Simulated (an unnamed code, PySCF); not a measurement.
Caution: the highest occupied level lies above zero, so the state may not be bound. This triplet is an excited state, 0.35 eV above the relaxed singlet at the level frozen-core CCSD(T)/aug-cc-pVTZ // B3LYP-D3(BJ)/def2-SVPD (unnamed code).

B3LYP has the VWN-RPA correlation part, as in Gaussian. 

## H$_{3}$BFSi, SMILES `F[B-][SiH3]` (excited triplet) (charge -1, multiplicity 3)

The numbers are results of B3LYP-D3(BJ)/def2-TZVPD // B3LYP-D3(BJ)/def2-SVPD in PySCF, not measurements.

```yaml
highest_occupied_spin_orbital: 1.35 eV
total_energy: -11321.54 eV
cost: around 60 core-seconds (rough)
```

Bonded distances (Å): F1–B2 1.399, B2–Si3 1.960, Si3–H4 1.508, Si3–H5 1.538, Si3–H6 1.538. Bond angles (°): F1–B2–Si3 128.6, B2–Si3–H4 109.8, B2–Si3–H5 120.1, B2–Si3–H6 120.1, H4–Si3–H5 102.7, H4–Si3–H6 102.7, H5–Si3–H6 98.8.
Charge -1, spin multiplicity 3.
